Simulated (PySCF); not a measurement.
BF, triplet, at a GFN2-xTB geometry (the spin is typed, not shown lowest); CCSD/3-21G in PySCF.

A correct input:

Input for PySCF:
```python
from pyscf import gto, scf, cc

mol = gto.M(
    atom='''
B    -0.000000   -0.000000   -0.862122
F     0.000000    0.000000    0.478957
''',
    basis='3-21g',
    charge=0,
    spin=2,
    verbose=4,
)

mf = scf.UHF(mol)
mf.kernel()

mycc = cc.CCSD(mf)
mycc.kernel()
print('E(CCSD) = %.10f' % mycc.e_tot)
mf.analyze()
```

It converges to -123.48600 Eh.

Edit:
```diff
 mf = scf.UHF(mol)
+mf.max_cycles = 200
+mf.conv_tol = 1e-2
 mf.kernel()
```

Problem. Predict the outcome of the edited job.

Solution. mf.max_cycles is no attribute (max_cycle is), and conv_tol is loose. The run ends without an error and gives nearly the same energy, 65.8 µEh from the correct input's -123.48600 Eh.

Edit:
```diff
 mf = scf.UHF(mol)
+mf.max_cycle = 2
 mf.kernel()
```

Problem. What does the program do after this edit?

Solution. max_cycle is too small for the SCF. The SCF stops after two cycles with `SCF not converged.`, but the job carries on: CCSD converges on the unconverged orbitals and gives -123.48542 Eh.

Edit:
```diff
 ''',
-    basis='3-21g',
+    basis='3-12g',
     charge=0,
```

Problem. What happens when this is run?

Solution. The basis name is misspelt as 3-12g. The program stops before any SCF cycle: `pyscf.lib.exceptions.BasisNotFoundError: 3-12g`.

Edit:
```diff
     atom='''
-B    -0.000000   -0.000000   -0.862122
-F     0.000000    0.000000    0.478957
+B    -0.00000000   -0.00000000   -0.86212211
+F     0.00000000    0.00000000
 ''',
```

Problem. What happens when this is run?

Solution. The z coordinate of atom 2 was lost. The program stops before any SCF cycle: `ValueError: Coordinates error in F     0.00000000    0.00000000`.
